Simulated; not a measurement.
Valence configurations of Bh II (all share [Rn]). Calculated with a radial shooting solver on a logarithmic mesh with Libxc functionals: scalar-relativistic Kohn-Sham, PBE, spin-unpolarised, spherical densities, point nucleus. Energies are relative to 5f14 6d4 7s2; eigenvalues in eV.

5f14 6d4 7s2: E (eV) 0.000; e(5f) -45.742; e(6d) -12.961; e(7s) -15.040
5f14 6d3 7s2 7p1: E (eV) 6.682; e(5f) -49.597; e(6d) -15.689; e(7p) -8.250; e(7s) -17.002
5f14 6d4 7s1 7p1: E (eV) 8.195; e(5f) -47.756; e(6d) -14.603; e(7p) -7.940; e(7s) -16.324
5f14 6d2 7s2 7p2: E (eV) 14.896; e(5f) -53.504; e(6d) -18.373; e(7p) -9.384; e(7s) -18.862
5f13.5 6d4.5 7s2: E (eV) 17.017; e(5f) -48.691; e(6d) -13.563; e(7s) -15.284
5f14 6d1 7s2 7p3: E (eV) 24.671; e(5f) -57.440; e(6d) -21.006; e(7p) -10.444; e(7s) -20.628
5f13 6d4 7s2 7p1: E (eV) 43.013; e(5f) -55.614; e(6d) -17.009; e(7p) -8.398; e(7s) -17.531
5f13 6d3 7s2 7p2: E (eV) 52.443; e(5f) -59.608; e(6d) -19.795; e(7p) -9.548; e(7s) -19.434
5f12 6d6 7s2: E (eV) 75.161; e(5f) -57.575; e(6d) -15.319; e(7s) -15.926
5f13 6d1 7s2 7p4: E (eV) 76.229; e(5f) -67.630; e(6d) -25.171; e(7p) -11.632; e(7s) -22.955

NIST lists [Rn] 5f14 6d4 7s2 as the ground configuration; this level of theory agrees among the configurations tried. The energies are those of spherical spin-averaged densities, not of single terms.

Timing: 10 timed runs behind this took 0.2 to 0.23 s of wall time each (median 0.22 s), on one thread (processor not recorded).
